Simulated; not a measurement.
Species: Th XII. Configuration: [Xe] 4f14 5d10 6s1. All-electron calculation, Dirac Kohn-Sham, PBE, spin-unpolarised, spherical densities, point nucleus. Program: a radial shooting solver on a logarithmic mesh with Libxc functionals.

Radial electron density D(r) = 4 pi r^2 rho(r):

```
   r/bohr * D(r) (the largest magnitude, 173, reaches the edge; | marks zero)
 0.002645 |                    *
 0.003055 |                       *
 0.003528 |                           *
 0.004042 |                              *
 0.004668 |                                  *
  0.00539 |                                     *
 0.006225 |                                       *
 0.007132 |                                         *
 0.008237 |                                           *
 0.009513 |                                           *
  0.01099 |                                          *
  0.01259 |                                         *
  0.01454 |                                       *
  0.01679 |                                      *
  0.01939 |                                      *
  0.02221 |                                       *
  0.02565 |                                          *
  0.02963 |                                              *
  0.03421 |                                                  *
   0.0392 |                                                     *
  0.04527 |                                                      *
  0.05228 |                                                    *
  0.06038 |                                                *
  0.06917 |                                            *
  0.07989 |                                           *
  0.09226 |                                              *
   0.1066 |                                                  *
   0.1221 |                                                    *
    0.141 |                                                 *
   0.1628 |                                         *
    0.188 |                                  *
   0.2154 |                               *
   0.2488 |                                 *
   0.2873 |                                    *
   0.3318 |                                    *
   0.3802 |                              *
   0.4391 |                     *
   0.5071 |               *
   0.5856 |            *
   0.6709 |          *
   0.7748 |         *
   0.8948 |       *
    1.033 |     *
    1.184 |  *
    1.367 | *
    1.579 |*
    1.824 *
    2.089 *
    2.413 *
    2.787 *
    3.218 *
    3.687 *
```

D(r) has 4 maxima, at r = 0.00914, 0.0435, 0.121, 0.301 bohr, and minima at 0.0186, 0.0768, 0.215 bohr, inside which lie 2.06, 10.93, 30.08 electrons.

The run behind this took 0.17 s of wall time on one thread (processor not recorded).
